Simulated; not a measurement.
Consider the substitution at a C–C bond: `CCB(Cl)Cl` + `N[Si](F)(F)F` → `CN[Si](F)(F)F` + `CB(Cl)Cl`.

Isolated molecules relaxed with PBE0-D4/def2-TZVP; ΔE leaves out vibrations. CCSD(T)/CBS adds triple-zeta CCSD(T) − MP2 to the extrapolated MP2 energy (def2 sets, frozen cores). This one scheme is used for every species. Functionals use def2-TZVPP. B3LYP here is the variant with VWN-RPA as its local correlation; programs differ in this. HSE06 is defined as in plane-wave codes. Each species was taken in one conformer, which may not be the lowest.

```json
{"level": "CAM-B3LYP-D4", "ΔE (kJ/mol)": "28.3"}
{"level": "B3LYP", "ΔE (kJ/mol)": "26.5"}
{"level": "HSE06", "ΔE (kJ/mol)": "30.2"}
{"level": "CCSD/def2-SVP", "ΔE (kJ/mol)": "25.6"}
```

What does CCSD(T)/CBS give? (Estimate.)

Computed: +34.0 kJ/mol. The listed levels differ from it by -5.7, -7.5, -3.8, -8.4 kJ/mol.

Largest T1 diagnostic among the species: 0.011.

In def2-TZVPP, CCSD(T) changes the Hartree–Fock value by +6.6 kJ/mol (the triples alone add +0.7 kJ/mol) and MP2 changes it by +9.9 kJ/mol. Leaving LDA and LC-ωPBE aside and taking each functional with its dispersion term where it has one, the values, not all of them listed here, spread over 7.7 kJ/mol, from BLYP-D4 to PBE-QIDH. LDA lies +3.4 kJ/mol from PBE without D4.

CCSD(T)/CBS has its own doubt, a few kJ/mol and more with outer-core shells, so smaller differences from it don't rank the levels.

Wall-clock times of runs on species here (7 to 10 atoms): BLYP-D4/def2-TZVPP single point (4 runs), 1.1 to 2.4 s each; CAM-B3LYP-D4/def2-TZVPP single point (4 runs), 1.9 to 8.5 s each; B3LYP-D4/def2-TZVPP single point (4 runs), 2.6 to 8.5 s each; PBE0-D4/def2-TZVP vibrational analysis (4 runs), 52 s to 3 min each. They ran on 2 to 4 threads of Arm Neoverse V1 (where recorded). Some hosts were shared with other jobs. The program was a development build.
